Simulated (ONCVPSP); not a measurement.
Pseudopotential generation for cadmium (Cd): ONCV, PBEsol, fully relativistic.

ONCVPSP 4.0.1 input, shortened (lines: element, Z, core and valence counts, functional; n l f; lmax; l rc ep ncon nbas qcut; lloc lpopt rc5 dvloc0; l nproj debl; icmod fcfact rcfact), PBEsol, fully relativistic:

```
  Cd 48.00    6    4  -116133      upf
    1    0    2.00
    2    0    2.00
    2    1    6.00
    3    0    2.00
    3    1    6.00
    3    2   10.00
    4    0    2.00
    4    1    6.00
    4    2   10.00
    5    0    1.75
    2
    0    1.15    0.00    4    8   12.40
    1    1.10    0.00    4    8    6.40
    2    1.15    0.00    4    7    8.50
    4    5    0.80    0.00
    0    2    3.60
    1    1    3.70
    2    1    1.90
    1    0.20    0.00
```

Open shells are filled in proportion to 2j + 1.

All-electron outer shells of the reference configuration (PBEsol, scalar-relativistic, ld1.x):

```
shell  level (eV)  outermost node (bohr)  outermost maximum (bohr)
   3d     -395.71                      –                      0.27
   4s     -107.89                   0.43                      0.79
   4p      -68.98                   0.43                      0.84
   4d      -13.80                   0.42                      0.98
   5s       -7.45                   1.06                      2.29
```

Is a potential produced?

No. ONCVPSP 4.0.1 stopped with "ERROR pspot: first pseudo wave function has node, program will stop": the optimised pseudo-wave of the first projector has a node, so the radial equation cannot be inverted for a potential. It happened in the s channel.

Time and hardware: the ONCVPSP run behind this lasted 0.15 s of wall time on one thread (processor not recorded).
